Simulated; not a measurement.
A set of 12 reactions (hydrolysis), with CCSD(T)/CBS values in kJ/mol:

```tsv
reaction	ΔE
`[F][Al]([F])[SH]` + H₂O → `[OH][Al]([F])[SH]` + H–F	46.6
`C[CH2][Al]([OH])[F]` + H₂O → `[OH][Al]([OH])[F]` + `CC`	-136.6
`C[O][GeH]([F])[SeH]` + H₂O → `C[O][GeH]([OH])[F]` + H₂Se	17.7
`BBCl` + H₂O → `BBO` + HCl	-30.7
`[CH3][Sn]([F])([F])[Cl]` + H₂O → `[CH3][Sn]([OH])([F])[Cl]` + H–F	25.0
`CB(F)[NH][AlH2]` + H₂O → `OB(F)[NH][AlH2]` + CH₄	-114.7
`BN=CSC` + H₂O → `BN=CO` + CH₃SH	20.2
`N[Si]F` + H₂O → `N[Si]O` + H–F	46.2
`[OH][Ge]([F])([Cl])[Cl]` + H₂O → `[OH][Ge]([OH])([F])[Cl]` + HCl	26.6
`FC([SiH3])(Cl)Br` + H₂O → `OC(F)(Cl)Br` + SiH₄	40.4
`C[SiH2][SiH2]Cl` + H₂O → `O[SiH2][SiH2]Cl` + CH₄	-83.4
`CC(C)C#N` + H₂O → `CC(O)C#N` + CH₄	49.9
```

Isolated molecules relaxed with PBE0-D4/def2-TZVP; ΔE leaves out vibrations. CCSD(T)/CBS is the MP2 limit (def2-TZVPP, def2-QZVPP) plus CCSD(T) − MP2 in def2-TZVPP, frozen cores. Small cases extrapolate CCSD(T) itself. DFT in def2-TZVPP. Elements past krypton have def2 core potentials. For Br, Ge, Se, Sn outer-core shells are correlated without core-valence functions, which leaves a few kJ/mol of doubt a bond. Scalar relativity is left out up to krypton. Each species was taken in one conformer, which may not be the lowest. Close contacts that the SMILES don't draw, and that count in the energies: Al···F 2.01 Å in `CB(F)[NH][AlH2]`.

Question: Give the mean, mean absolute and largest difference (level minus CCSD(T)/CBS, kJ/mol) for: r2SCAN-D4, PBE0-D4, ωB97X-V, ωB97M-V, B2PLYP, PBE, r2SCAN, PBE0, HF/def2-TZVPP, MP2/def2-TZVPP, CCSD/def2-TZVPP, CCSD(T)/def2-TZVPP, SCS-MP2/def2-QZVPP, CCSD/CBS(def2). (An estimate is asked.)

Answer: the program gave:
| level | mean | mean absolute | largest |
| --- | --- | --- | --- |
| r2SCAN-D4 | -4.0 | 5.1 | -16.8 |
| PBE0-D4 | -1.2 | 4.8 | -13.4 |
| ωB97X-V | -5.4 | 6.5 | -18.5 |
| ωB97M-V | -4.0 | 5.1 | -14.4 |
| B2PLYP | -6.5 | 7.3 | -14.8 |
| PBE | -2.2 | 5.6 | -16.9 |
| r2SCAN | -4.5 | 5.8 | -18.0 |
| PBE0 | -3.0 | 5.2 | -17.6 |
| HF/def2-TZVPP | -14.2 | 17.1 | -35.9 |
| MP2/def2-TZVPP | -2.7 | 3.3 | -6.3 |
| CCSD/def2-TZVPP | -6.0 | 6.0 | -12.0 |
| CCSD(T)/def2-TZVPP | -4.7 | 4.7 | -9.9 |
| SCS-MP2/def2-QZVPP | -2.8 | 2.9 | -7.7 |
| CCSD/CBS(def2) | -1.3 | 1.9 | -5.3 |

The largest T1 diagnostic in the set is 0.015, for `BN=CO` (customary mark 0.02).

CCSD(T)/CBS is a level of theory with its own doubt, and the functionals carry their triple-zeta basis error, so these figures describe this set and don't rank the functionals.

Wall-clock times of runs on species here (2 to 12 atoms): PBE0-D4/def2-TZVPP single point (32 runs), 0.15 to 8.5 s each on 2 to 4 threads; B97M-V/def2-TZVPP single point (27 runs), 0.45 to 17 s each on 2 to 4 threads; wB97M-V/def2-TZVPP single point (32 runs), 0.55 to 27 s each on 2 to 4 threads; CCSD(T)/def2-QZVPP single point (11 runs), 0.75 s to 4.8 min each on 2 to 4 threads, plus one NVIDIA H100 GPU for 2 of the runs; MP2/def2-QZVPP single point (21 runs), 2.4 to 30 s each on 2 to 4 threads, plus one NVIDIA H100 GPU for 4 of the runs; PBE0-D4/def2-TZVP vibrational analysis (26 runs), 0.8 s to 7.8 min each on 2 to 4 threads. They ran on various AMD EPYC, Arm Neoverse and Intel Xeon processors (where recorded). Some hosts and some GPUs were shared with other jobs. The program was a development build.
